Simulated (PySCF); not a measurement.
C₄H₅NSi, SMILES C1C[SiH2]C=1C#N. Heavy atoms are numbered as in [N:1]#[C:2][C:3]1=[CH:4][CH2:5][SiH2:6]1. Hydrogens are named by the atom that carries them.

Geometry optimised at ωB97X-D3(BJ)/def2-SVP. This is a generated structure with no PubChem entry under its InChIKey; it may be hypothetical.

The numbers are results of PBE/def2-TZVP (PySCF), not measurements.

ESP charges are fitted to the potential on shells at 1.4 to 2.0 van der Waals radii. Atomic charges (e), one atom of each kind:

| atom | Mulliken | ESP fit | meta-Löwdin | Löwdin | IAO |
|---|---|---|---|---|---|
| N1 | 0.08 | -0.44 | -0.21 | 0.08 | -0.24 |
| C2 | -0.38 | 0.36 | 0.10 | [?] | 0.13 |
| C3 | 0.08 | -0.22 | -0.26 | -0.22 | -0.31 |
| C4 (CH) | -0.07 | 0.05 | -0.05 | [?] | -0.08 |
| C5 (CH2) | -0.29 | -0.47 | -0.45 | [?] | -0.55 |
| Si6 (SiH2) | 0.23 | 0.43 | 0.61 | 0.37 | 0.76 |
| H on C4 | 0.12 | 0.11 | 0.13 | 0.14 | 0.16 |
| H on C5 | 0.13 | 0.16 | 0.14 | [?] | 0.16 |
| H on Si6 | -0.01 | -0.07 | -0.07 | -0.02 | -0.10 |

Task: Some entries are withheld; supply them. (The exact figures need the calculation; the answer reports its results.)

Result: 
- C2, Löwdin: -0.20
- C4 (CH), Löwdin: -0.09
- C5 (CH2), Löwdin: -0.33
- H on C5, Löwdin: 0.14

Computed Mayer and Wiberg (Löwdin basis) orders of the bonds:
```tsv
bond	Mayer	Wiberg
N1–C2	3.07	3.26
C2–C3	0.99	1.36
C3–C4	1.67	1.80
C4–C5	1.02	1.23
C3–Si6	0.97	1.00
C5–Si6	0.99	1.07
```
